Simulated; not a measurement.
## Nudged elastic band run: C$_{2}$H$_{6}$BN

input.yaml

```yaml
crystal:
  periodic: [false, false, false]
  atoms:
    - { symbol: B, position_ang: [0.808638, 1.561161, -0.610679] }
    - { symbol: C, position_ang: [-0.376857, 1.099462, -0.010743] }
    - { symbol: "N", position_ang: [-0.80699, -0.197792, 0.309634] }
    - { symbol: C, position_ang: [0.118637, -1.296866, 0.101822] }
    - { symbol: H, position_ang: [1.72441, 2.017909, -1.182205] }
    - { symbol: H, position_ang: [-1.106482, 1.882749, 0.214276] }
    - { symbol: H, position_ang: [-1.452861, -0.289413, 1.080334] }
    - { symbol: H, position_ang: [1.059793, -1.178915, 0.671823] }
    - { symbol: H, position_ang: [0.379067, -1.355625, -0.964148] }
    - { symbol: H, position_ang: [-0.347335, -2.242678, 0.389876] }
basis:
  gaussian: { orbitals: "6-31G" }
hamiltonian:
  xc: b3lyp
  dispersion: d4
neb:
  order_check: false
  images: 7
  f_tol: 0.5
  max_iterations: 60
  final_atoms:
    - { symbol: B, position_ang: [0.89945185, 0.81019017, -0.41112604] }
    - { symbol: C, position_ang: [-0.51502461, 1.07438114, -0.22492624] }
    - { symbol: "N", position_ang: [-0.83570648, -0.35896878, 0.26374724] }
    - { symbol: C, position_ang: [0.68771464, -0.7274565, 0.08917641] }
    - { symbol: H, position_ang: [1.86639297, 1.40410865, -0.77000239] }
    - { symbol: H, position_ang: [-1.34242699, 1.77108156, -0.27859513] }
    - { symbol: H, position_ang: [-1.16389277, -0.44947994, 1.23207845] }
    - { symbol: H, position_ang: [1.08758853, -1.05105421, 1.05773059] }
    - { symbol: H, position_ang: [-1.45644045, -0.91718137, -0.33341688] }
    - { symbol: H, position_ang: [0.77236332, -1.55562874, -0.624676] }
  initial_path:
    images:
      - { positions_ang: [[0.808638, 1.561161, -0.610679], [-0.376857, 1.099462, -0.010743], [-0.80699, -0.197792, 0.309634], [0.118637, -1.296866, 0.101822], [1.72441, 2.017909, -1.182205], [-1.106482, 1.882749, 0.214276], [-1.452861, -0.289413, 1.080334], [1.059793, -1.178915, 0.671823], [0.379067, -1.355625, -0.964148], [-0.347335, -2.242678, 0.389876]] }
      - { positions_ang: [[0.82291368, 1.5468521, -0.61293118], [-0.36533977, 1.07692888, -0.03410634], [-0.79701503, -0.22516163, 0.27754559], [0.15761496, -1.29909704, 0.11882227], [1.74355686, 2.00804259, -1.15780711], [-1.11031049, 1.84591379, 0.18078776], [-1.41920368, -0.30449216, 1.06825759], [1.06307941, -1.16304121, 0.72975122], [0.20575409, -1.23290283, -0.95466007], [-0.30103002, -2.2530505, 0.38433027]] }
      - { positions_ang: [[0.83718936, 1.5325432, -0.61518337], [-0.35382255, 1.05439576, -0.05746968], [-0.78704007, -0.25253125, 0.24545718], [0.19659292, -1.30132808, 0.13582254], [1.76270372, 1.99817618, -1.13340923], [-1.11413899, 1.80907859, 0.14729952], [-1.38554636, -0.31957133, 1.05618118], [1.06636581, -1.14716742, 0.78767944], [0.03244118, -1.11018066, -0.94517214], [-0.25472504, -2.26342299, 0.37878455]] }
      - { positions_ang: [[0.85146505, 1.5182343, -0.61743555], [-0.34230532, 1.03186264, -0.08083302], [-0.7770651, -0.27990088, 0.21336877], [0.23557088, -1.30355911, 0.15282282], [1.78185058, 1.98830978, -1.10901134], [-1.11796748, 1.77224338, 0.11381128], [-1.35188904, -0.33465049, 1.04410477], [1.06965222, -1.13129363, 0.84560765], [-0.14087173, -0.98745849, -0.9356842], [-0.20842005, -2.27379549, 0.37323882]] }
      - { positions_ang: [[0.86574073, 1.5039254, -0.61968773], [-0.3307881, 1.00932952, -0.10419636], [-0.76709013, -0.3072705, 0.18128036], [0.27454883, -1.30579015, 0.16982309], [1.80099744, 1.97844337, -1.08461345], [-1.12179597, 1.73540817, 0.08032304], [-1.31823172, -0.34972966, 1.03202836], [1.07293862, -1.11541984, 0.90353587], [-0.31418463, -0.86473632, -0.92619627], [-0.16211507, -2.28416799, 0.36769309]] }
      - { positions_ang: [[0.87416851, 1.33049159, -0.56754731], [-0.37684723, 1.02559243, -0.13437883], [-0.78424422, -0.32019507, 0.20189708], [0.37784029, -1.16120674, 0.14966142], [1.81734632, 1.83485969, -1.00596069], [-1.17695373, 1.74432652, -0.0094065], [-1.27964698, -0.37466723, 1.08204088], [1.0766011, -1.09932843, 0.94208455], [-0.59974859, -0.87784759, -0.77800142], [0.07150453, -2.10203317, 0.11960082]] }
      - { positions_ang: [[0.88259629, 1.15705779, -0.51540689], [-0.42290636, 1.04185533, -0.1645613], [-0.80139831, -0.33311964, 0.2225138], [0.48113174, -1.01662333, 0.12949975], [1.8336952, 1.69127601, -0.92730792], [-1.23211148, 1.75324487, -0.09913604], [-1.24106224, -0.3996048, 1.1320534], [1.08026357, -1.08323702, 0.98063323], [-0.88531254, -0.89095885, -0.62980658], [0.30512412, -1.91989836, -0.12849145]] }
      - { positions_ang: [[0.89102407, 0.98362398, -0.46326646], [-0.46896548, 1.05811824, -0.19474377], [-0.81855239, -0.34604421, 0.24313052], [0.58442319, -0.87203991, 0.10933808], [1.85004408, 1.54769233, -0.84865516], [-1.28726923, 1.76216321, -0.18886558], [-1.20247751, -0.42454237, 1.18206592], [1.08392605, -1.06714561, 1.01918191], [-1.1708765, -0.90407011, -0.48161173], [0.53874372, -1.73776355, -0.37658372]] }
      - { positions_ang: [[0.89945185, 0.81019017, -0.41112604], [-0.51502461, 1.07438114, -0.22492624], [-0.83570648, -0.35896878, 0.26374724], [0.68771464, -0.7274565, 0.08917641], [1.86639297, 1.40410865, -0.77000239], [-1.34242699, 1.77108156, -0.27859513], [-1.16389277, -0.44947994, 1.23207845], [1.08758853, -1.05105421, 1.05773059], [-1.45644045, -0.91718137, -0.33341688], [0.77236332, -1.55562874, -0.624676]] }
```

Command:

```bash
$ dft run input.yaml --threads 1 --pin off --max-ram 2048MiB --backend cpu --events-out ev --progress --plain --runs-dir out
```

Output, in part (warnings, iteration lines, the closing report on the highest movable image, with atoms numbered from 0):

```
NEB end point (image 0): max|allowed force component| = 1.740e-2 eV/Å (the criterion of neb.relax_end_points is 1.000e-1)
NEB end point (image 8): max|allowed force component| = 1.754e-2 eV/Å (the criterion of neb.relax_end_points is 1.000e-1)
NEB iter   1: max|band force component| = 7.710e0 eV/Å  barrier→ = 4.5275 eV  barrier← = 4.6674 eV  Δτ_max = 0.2000 Å  (220 SCF iters)
NEB iter   2: max|band force component| = 2.157e0 eV/Å  barrier→ = 3.6154 eV  barrier← = 3.7552 eV  Δτ_max = 0.2000 Å  (203 SCF iters)
NEB iter   3: max|band force component| = 1.911e0 eV/Å  barrier→ = 3.0245 eV  barrier← = 3.1643 eV  Δτ_max = 0.2000 Å  (201 SCF iters)
NEB iter   4: max|band force component| = 1.159e0 eV/Å  barrier→ = 3.6283 eV  barrier← = 3.7682 eV  Δτ_max = 0.1888 Å  (195 SCF iters)
NEB iter   5: max|band force component| = 9.892e-1 eV/Å  barrier→ = 3.4574 eV  barrier← = 3.5972 eV  Δτ_max = 0.2000 Å  (188 SCF iters)
NEB iter   6: max|band force component| = 2.226e0 eV/Å  barrier→ = 3.1329 eV  barrier← = 3.2727 eV  Δτ_max = 0.0991 Å  (184 SCF iters)
NEB iter   7: max|band force component| = 5.904e-1 eV/Å  barrier→ = 3.0709 eV  barrier← = 3.2107 eV  Δτ_max = 0.0508 Å  (181 SCF iters)
NEB iter   8: max|band force component| = 2.398e0 eV/Å  barrier→ = 3.0862 eV  barrier← = 3.2260 eV  CI = image 4  Δτ_max = 0.1927 Å  (174 SCF iters)
NEB iter   9: max|band force component| = 5.914e-1 eV/Å  barrier→ = 3.4562 eV  barrier← = 3.5960 eV  CI = image 4  Δτ_max = 0.0686 Å  (183 SCF iters)
NEB iter  10: max|band force component| = 3.750e-1 eV/Å  barrier→ = 3.4504 eV  barrier← = 3.5902 eV  CI = image 4  Δτ_max = 0.0000 Å  (350 SCF iters)
Total energy: -4331.32663410 eV, -159.1733179244 hartree
Atom 0 at     0.853513     0.918881    -0.500839 Å, force    -0.085147     0.109313     0.111579 eV/Å
Atom 1 at    -0.461410     1.113277     0.048389 Å, force     0.082363     0.097597    -0.241190 eV/Å
Atom 2 at    -0.953880    -0.252225     0.238785 Å, force     0.041025    -0.146026     0.052791 eV/Å
Atom 3 at     0.400623    -0.978756     0.026542 Å, force     0.116288    -0.075309    -0.009951 eV/Å
Atom 4 at     1.905485     1.244851    -0.919026 Å, force    -0.001425    -0.025809     0.010902 eV/Å
Atom 5 at    -1.162847     1.931851     0.126109 Å, force    -0.001211     0.000844     0.013089 eV/Å
Atom 6 at    -1.584544    -0.515495     0.995752 Å, force    -0.027879     0.022627     0.057219 eV/Å
Atom 7 at     1.173994    -0.566943     0.714383 Å, force    -0.077290    -0.022277    -0.010783 eV/Å
Atom 8 at    -0.558159    -0.830188    -0.838895 Å, force    -0.031211     0.062431     0.061921 eV/Å
Atom 9 at     0.387245    -2.065261     0.108791 Å, force    -0.015511    -0.023390    -0.045577 eV/Å
Dipole moment:    -0.299869    -0.429422     0.250997 e Å
```

The forces met the threshold. The threshold of 0.5 eV/Å is loose, so the images may lie well off the minimum-energy path. Neighbouring images differ by up to 2.0 eV, so the band resolves the path poorly. The order of the stationary point at the top wasn't checked. The orbitals stay closed-shell, which can raise the energy where a bond breaks towards radicals; this wasn't checked here. Limits of this set-up: no polarisation functions.

Final band (atoms are numbered from 1 in the order of the input):

```json
{"image": "0", "path coordinate (Å)": "0.00", "energy (eV)": "0.00", "C4–H9 (Å)": "1.10", "B1–C4 (Å)": "3.03", "N3–H9 (Å)": "2.09"}
{"image": "1", "path coordinate (Å)": "0.59", "energy (eV)": "0.05", "C4–H9 (Å)": "1.10", "B1–C4 (Å)": "2.78", "N3–H9 (Å)": "2.08"}
{"image": "2", "path coordinate (Å)": "1.17", "energy (eV)": "0.29", "C4–H9 (Å)": "1.10", "B1–C4 (Å)": "2.50", "N3–H9 (Å)": "2.02"}
{"image": "3", "path coordinate (Å)": "1.76", "energy (eV)": "1.47", "C4–H9 (Å)": "1.10", "B1–C4 (Å)": "2.23", "N3–H9 (Å)": "1.75"}
{"image": "4", "path coordinate (Å)": "2.34", "energy (eV)": "3.45", "C4–H9 (Å)": "1.30", "B1–C4 (Å)": "2.02", "N3–H9 (Å)": "1.29"}
{"image": "5", "path coordinate (Å)": "2.87", "energy (eV)": "1.68", "C4–H9 (Å)": "1.71", "B1–C4 (Å)": "1.83", "N3–H9 (Å)": "1.04"}
{"image": "6", "path coordinate (Å)": "3.39", "energy (eV)": "0.32", "C4–H9 (Å)": "2.02", "B1–C4 (Å)": "1.68", "N3–H9 (Å)": "1.02"}
{"image": "7", "path coordinate (Å)": "3.92", "energy (eV)": "-0.06", "C4–H9 (Å)": "2.15", "B1–C4 (Å)": "1.64", "N3–H9 (Å)": "1.02"}
{"image": "8", "path coordinate (Å)": "4.44", "energy (eV)": "-0.14", "C4–H9 (Å)": "2.19", "B1–C4 (Å)": "1.63", "N3–H9 (Å)": "1.03"}
```

Time of the run: 3.2 min on 1 thread of Intel(R) Xeon(R) Processor @ 2.70GHz (shared host), peak memory 0.12 GiB.
